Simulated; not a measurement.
Ideal-gas functions of Br2H2Si (`Br[SiH2]Br`) at 298.15 K and 1 bar, from a frequency run at PBE0-D4/def2-TZVP.

Molar mass 189.91 g/mol, point group C2v (symmetry number 2), electronic degeneracy 1, moments of inertia 47.682, 530.098, 571.704 u Å². Harmonic wavenumbers (cm⁻¹, unscaled): 119, 401, 472, 548, 683, 835, 937, 2263, 2281.

Use S(trans) = R[1.5 ln M + 2.5 ln T − 1.1517]; rotational temperatures θ = 24.2544 K / I; S(rot) = R[ln(√π/σ · √(T³/θAθBθC)) + 1.5]; for each mode x = 1.438777 ν̃/T, S = R[x/(eˣ − 1) − ln(1 − e⁻ˣ)] and H = RT x/(eˣ − 1); 1 cm⁻¹ = 0.0119627 kJ/mol; R = 8.31446 J/(mol·K).

Task: By hand: the entropy, in J/(mol·K).

Result: Translation 174.3. Rotation: θ = 0.5087, 0.0458, 0.0424 K, giving 111.3. Vibration, mode by mode: 13.04, 4.01, 3.06, 2.29, 1.37, 0.76, 0.50, 0.00, 0.00, in all 25.0. Electronic 0.0. Sum 310.6 J/(mol·K).

Task: By hand: H − E and G − E in kJ/mol, counted from the electronic energy.

Result: Zero-point energy ½ × 8539 × 0.0119627 = 51.1; thermal vibration 4.4; translation, rotation and pV give 4 RT = 9.9. H − E = 65.4 kJ/mol, and G − E = 65.4 − 298.15 × 310.6/1000 = -27.2 kJ/mol.

Vibration gives 8 % of the entropy, 13.0 J/(mol·K) of it from the mode under 150 cm⁻¹: soft modes count most, and the harmonic formula is weakest for them.

Wall-clock times of runs on this molecule (5 atoms): PBE0-D4/def2-TZVP relaxation, 11 s; PBE0-D4/def2-TZVP vibrational analysis, 32 s. They ran on 4 threads of Arm Neoverse V1. The hosts were shared, and the program was a development build.
